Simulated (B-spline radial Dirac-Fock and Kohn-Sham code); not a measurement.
**Form factor and incoherent scattering function of Md⁵⁷⁺**

System: mendelevium as Md⁵⁷⁺, [Kr] 4d8.

The computed values come from a radial finite-basis atomic code: Dirac-Fock densities. f₀ is the Fourier transform of the spherical electron density, S the Waller-Hartree incoherent function, and s = sin θ/λ. The electron scattering factor follows from the Mott-Bethe formula f_e = 0.023934 Å⁻¹·(Z − f₀)/s².

```csv
s (Å⁻¹),f₀,S,f_e (Å)
0,44.000,0.000,–
0.05,43.969,0.026,545.996
0.1,43.875,0.106,136.724
0.15,43.719,0.236,60.932
0.2,43.502,0.417,34.404
0.25,43.226,0.647,22.124
0.3,42.892,0.922,15.453
0.35,42.503,1.240,11.429
0.4,42.061,1.598,8.817
0.45,41.569,1.993,7.024
0.5,41.030,2.420,5.741
0.6,39.827,3.356,4.067
0.7,38.479,4.377,3.054
0.8,37.018,5.453,2.393
0.9,35.477,6.559,1.936
1,33.887,7.672,1.606
1.1,32.279,8.776,1.359
1.2,30.678,9.860,1.169
1.4,27.597,11.940,0.896
1.6,24.792,13.893,0.712
1.8,22.344,15.726,0.581
2,20.278,17.447,0.483
2.5,16.567,21.270,0.323
3,14.174,24.357,0.231
3.5,12.297,26.779,0.173
4,10.595,28.734,0.135
5,7.753,31.823,0.089
6,5.989,34.200,0.063
```

f₀ starts at the number of electrons, 44, and has fallen to half at s ≈ 1.83 Å⁻¹. The sum of ⟨r²⟩ over the electrons is 1.705 bohr². For an ion f_e diverges as s goes to zero, because of the net charge.
